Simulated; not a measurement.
Consider the formal exchange of groups at the Se–Ge bond: `[SiH3][Se][GeH3]` + CH₃NH₂ → `NC[Se][SiH3]` + GeH₄.

Calculated with an electronic-structure code (gas phase, PBE0-D4/def2-TZVP geometries, no zero-point term in ΔE). CBS: MP2 limit from def2 TZ/QZ plus the TZ coupled-cluster correction, frozen cores. For Ge, Se outer-core shells are correlated without core-valence functions, which leaves a few kJ/mol of doubt a bond. Scalar relativity is left out up to krypton. One conformer a species, not always the lowest.

| species | CCSD(T)/CBS(def2) energy (Eh) |
| --- | --- |
| `[SiH3][Se][GeH3]` | -4769.53721 |
| CH₃NH₂ | -95.75281 |
| `NC[Se][SiH3]` | -2786.75811 |
| GeH₄ | -2078.49493 |

(1) Work out ΔE.

(2) What do rigid-rotor, harmonic-oscillator terms from PBE0-D4/def2-TZVP frequencies (298.15 K, 1 bar) make of the CCSD(T)/CBS value? (Estimate.)

Largest T1 diagnostic among the species: 0.012.

Answers

(1) ΔE = (-2786.75811) + (-2078.49493) − (-4769.53721) − (-95.75281) = 0.03698 Eh = +97.1 kJ/mol.

(2) The program gave: ΔZPE = -7.2 kJ/mol, ΔH = +88.6 kJ/mol, ΔS = -45 J/(mol·K), ΔG = +101.9 kJ/mol. Modes under 50 cm⁻¹ make the entropy rough.

Leaving LDA and LC-ωPBE aside and taking each functional with its dispersion term where it has one, the values, not all of them listed here, spread over 15.4 kJ/mol, from revPBE-D4 to BHLYP-D4. LDA lies −13.0 kJ/mol from PBE without D4. From r2SCAN to r2SCAN0 (25 % exact exchange), in def2-TZVPP and without D4, ΔE moves by +4.1 kJ/mol. The D4 term adds −3.7 kJ/mol with B3LYP and −1.9 kJ/mol with PBE0; it sums over pairs of atoms, weighted by their polarisabilities, and B3LYP, whose exchange is more repulsive, gets the larger term.

B3LYP here is the variant with VWN-RPA as its local correlation; programs differ in this.

Wall times of runs on species here (5 to 11 atoms): revPBE-D4/def2-TZVPP single point (4 runs), 0.65 to 2.3 s each; PBE0-D4/def2-TZVPP single point (4 runs), 0.7 to 3.6 s each; PBE0-D4/def2-TZVP relaxation (4 runs), 2.5 to 35 s each; PBE0-D4/def2-TZVP vibrational analysis (4 runs), 17 s to 2.8 min each. They ran on 2 to 4 threads of Arm Neoverse V2 or Intel Xeon Platinum 8581C (where recorded). Some hosts were shared, and the program was a development build.
